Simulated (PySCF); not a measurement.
Simulated characterisation data

Theory: coordinates at the GFN2-xTB level, PBE0/pcSseg-1 with gauge-including orbitals, in PySCF 2.14 (non-relativistic Hamiltonian, rapidly exchanging positions averaged, a single conformation, isolated molecule).

References, each an isolated molecule treated in the same way: TMS for 1H and 13C. Splittings of carbon signals by F and P are missing where no couplings were computed. Where no couplings were computed, multiplicities follow the n + 1 count of equivalent neighbours, and m marks all less simple cases (inequivalent or close neighbours, rings, F or P nearby). Shifts are as computed. Against solution values, carbons near 30 ppm lie about +3 ppm off and those near 130 ppm about +5 ppm. Of 1211 compounds with measured shifts, 218 miss one by over three times the rms of a fit or turn the order of signals round; such compounds aren't used in these exercises.

**1.** `Cc1cc(N(C)C)pcn1`, C7H11N2P. 1H NMR (500 MHz, computed): δ 10.21 (m, 1H), 6.44 (m, 1H), 3.25 (s, 6H), 2.80 (s, 3H). 13C{1H} NMR (computed): δ 189.3 (CH), 185.3 (C), 162.4 (C), 105.4 (CH), 43.3 (CH3), 29.8 (CH3).

**2.** SMILES O=C[Si]([SiH3])([SiH3])[SiH2]O[SiH3], CH12O2Si5. 1H NMR (500 MHz, computed): δ 12.31 (s, 1H), 6.00 (s, 2H), 5.00 (s, 3H), 3.80 (s, 6H). 13C{1H} NMR (computed): δ 244.5.

**3.** SMILES Cc1cncpc1N(C)C, C7H11N2P. 1H NMR (500 MHz, computed): δ 10.30 (m, 1H), 8.95 (m, 1H), 2.94 (s, 6H), 2.44 (s, 3H). 13C{1H} NMR (computed): δ 200.9 (C), 186.9 (CH), 157.1 (CH), 127.3 (C), 45.8 (CH3), 21.5 (CH3).

Cost: 3 timed runs behind this (PBE0/pcSseg-1 NMR shielding; inputs of 20 to 21 atoms) took 1.8 to 3.3 min of wall time each, on one thread of AMD EPYC (where recorded). Some hosts were shared, so the times are rough.
